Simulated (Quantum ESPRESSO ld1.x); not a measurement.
The run below uses ld1.x (Quantum ESPRESSO 7.5).

```
 &input
    atom='Fm',
    iswitch=1,
    rel=1,
    dft='PBE',
    config='[Xe] 4f14 5d10 5f11 6s1.5 6p6 7s0.5 6d0 7p0 6f0',
    verbosity='high',
    prefix='ld1',
    max_out_wfc=37,
    file_charge='ld1.rho',
 /
```

Command: `OMP_NUM_THREADS=1 ld1.x < ld1.in > ld1.out`

It prints:

```
     Program LD1 v.7.5 starts

     --------------------------- All-electron run ----------------------------

     scalar relativistic calculation

     atomic number is100.00
     dft =PBE   lsd =0 sic =0 latt =0  beta=0.20 tr2=1.0E-14
     Exchange-correlation= PBE
                           (   1   4   3   4   0   0   0)
     mesh =2153 r(mesh) = 100.56757 a.u. xmin = -8.00 dx = 0.00800
     1 Ry =  13.60569312 eV, c = 137.03599908

     n l     nl                  e(Ry)          e(Ha)          e(eV)
     1 0     1S 1( 2.00)  -10512.394706982   -5256.197353491-143028.4163710
     2 0     2S 1( 2.00)   -2033.210306430   -1016.605153215 -27663.2354838
     2 1     2P 1( 6.00)   -1630.060294363    -815.030147181 -22178.1001371
     3 0     3S 1( 2.00)    -528.392681574    -264.196340787  -7189.1486739
     3 1     3P 1( 6.00)    -418.752322081    -209.376161041  -5697.4155888
     4 0     4S 1( 2.00)    -142.702736372     -71.351368186  -1941.5696389
     4 1     4P 1( 6.00)    -107.075395230     -53.537697615  -1456.8349685
     3 2     3D 1(10.00)    -336.659427326    -168.329713663  -4580.4848552
     5 0     5S 1( 2.00)     -34.668678157     -17.334339079   -471.6913960
     5 1     5P 1( 6.00)     -23.259595778     -11.629797889   -316.4629223
     4 2     4D 1(10.00)     -75.796058488     -37.898029244  -1031.2579117
     4 3     4F 1(14.00)     -44.162991368     -22.081495684   -600.8681080
     5 2     5D 1(10.00)     -12.543251004      -6.271625502   -170.6596239
     5 3     5F 1(11.00)      -2.782289564      -1.391144782    -37.8549780
     6 0     6S 1( 1.50)      -6.791350645      -3.395675323    -92.4010328
     6 1     6P 1( 6.00)      -4.075234134      -2.037617067    -55.4463850
     7 0     7S 1( 0.50)      -1.886575972      -0.943287986    -25.6681737
     6 2     6D 1( 0.00)      -1.841461479      -0.920730740    -25.0543598
     7 1     7P 1( 0.00)      -1.330928064      -0.665464032    -18.1081988
     6 3     6F 1( 0.00)      -0.719333225      -0.359666613     -9.7870271

     final scf error:  6.9E-15 reached in  38 iterations

     Etot =  -69461.472926 Ry,  -34730.736463 Ha, -945071.484502 eV

     Ekin =   85373.441574 Ry,   42686.720787 Ha, 1161564.846914 eV
     Encl = -179024.840275 Ry,  -89512.420137 Ha,-2435757.038171 eV
     Eh   =   25289.426765 Ry,   12644.713383 Ha,  344080.179826 eV
     Exc  =   -1099.500991 Ry,    -549.750495 Ha,  -14959.473072 eV

     normalization and overlap integrals

     s(1S/1S) =  1.000000  <r> =   0.0120  <r2> =    0.0002  r(max) =   0.0069
     s(1S/2S) = -0.067321
     s(1S/3S) = -0.029176
     s(1S/4S) = -0.014983
     s(1S/5S) = -0.007800
     s(1S/6S) = -0.003532
     s(1S/7S) = -0.001424
     s(2S/2S) =  1.000000  <r> =   0.0502  <r2> =    0.0030  r(max) =   0.0422
     s(2S/3S) = -0.019583
     s(2S/4S) = -0.009549
     s(2S/5S) = -0.004908
     s(2S/6S) = -0.002215
     s(2S/7S) = -0.000892
     s(2P/2P) =  1.000000  <r> =   0.0481  <r2> =    0.0028  r(max) =   0.0371
     s(2P/3P) = -0.014285
     s(2P/4P) = -0.006671
     s(2P/5P) = -0.003293
     s(2P/6P) = -0.001312
     s(2P/7P) = -0.000535
     s(3S/3S) =  1.000000  <r> =   0.1299  <r2> =    0.0194  r(max) =   0.1204
     s(3S/4S) = -0.007163
     s(3S/5S) = -0.003526
     s(3S/6S) = -0.001576
     s(3S/7S) = -0.000634
     s(3P/3P) =  1.000000  <r> =   0.1364  <r2> =    0.0216  r(max) =   0.1253
     s(3P/4P) = -0.005752
     s(3P/5P) = -0.002719
     s(3P/6P) = -0.001074
     s(3P/7P) = -0.000438
     s(4S/4S) =  1.000000  <r> =   0.2790  <r2> =    0.0878  r(max) =   0.2658
     s(4S/5S) = -0.002631
     s(4S/6S) = -0.001142
     s(4S/7S) = -0.000457
     s(4P/4P) =  1.000000  <r> =   0.3047  <r2> =    0.1054  r(max) =   0.2902
     s(4P/5P) = -0.002086
     s(4P/6P) = -0.000802
     s(4P/7P) = -0.000326
     s(3D/3D) =  1.000000  <r> =   0.1247  <r2> =    0.0181  r(max) =   0.1026
     s(3D/4D) = -0.004221
     s(3D/5D) = -0.001788
     s(3D/6D) = -0.000515
     s(5S/5S) =  1.000000  <r> =   0.5659  <r2> =    0.3579  r(max) =   0.5416
     s(5S/6S) = -0.000790
     s(5S/7S) = -0.000312
     s(5P/5P) =  1.000000  <r> =   0.6429  <r2> =    0.4638  r(max) =   0.6107
     s(5P/6P) = -0.000546
     s(5P/7P) = -0.000219
     s(4D/4D) =  1.000000  <r> =   0.3149  <r2> =    0.1139  r(max) =   0.2925
     s(4D/5D) = -0.001545
     s(4D/6D) = -0.000436
     s(4F/4F) =  1.000000  <r> =   0.3047  <r2> =    0.1078  r(max) =   0.2493
     s(4F/5F) = -0.000845
     s(4F/6F) = -0.000146
     s(5D/5D) =  1.000000  <r> =   0.7416  <r2> =    0.6242  r(max) =   0.6776
     s(5D/6D) = -0.000289
     s(5F/5F) =  1.000000  <r> =   1.0484  <r2> =    1.3222  r(max) =   0.8211
     s(5F/6F) = -0.000089
     s(6S/6S) =  1.000000  <r> =   1.2310  <r2> =    1.6911  r(max) =   1.1307
     s(6S/7S) = -0.000175
     s(6P/6P) =  1.000000  <r> =   1.5342  <r2> =    2.6395  r(max) =   1.3700
     s(6P/7P) = -0.000110
     s(7S/7S) =  1.000000  <r> =   2.8909  <r2> =    9.2744  r(max) =   2.6401
     s(6D/6D) =  1.000000  <r> =   2.2552  <r2> =    5.7882  r(max) =   1.9019
     s(7P/7P) =  1.000000  <r> =   3.6580  <r2> =   14.8402  r(max) =   3.3832
     s(6F/6F) =  1.000000  <r> =   4.6630  <r2> =   24.3796  r(max) =   4.1323

     ------------------------ End of All-electron run ------------------------
```

Run on one thread of a shared host, so times are rough (Intel(R) Xeon(R) Processor @ 2.60GHz): 0.87 s of CPU time, 0.91 s wall, 38 iterations on 2153 mesh points.
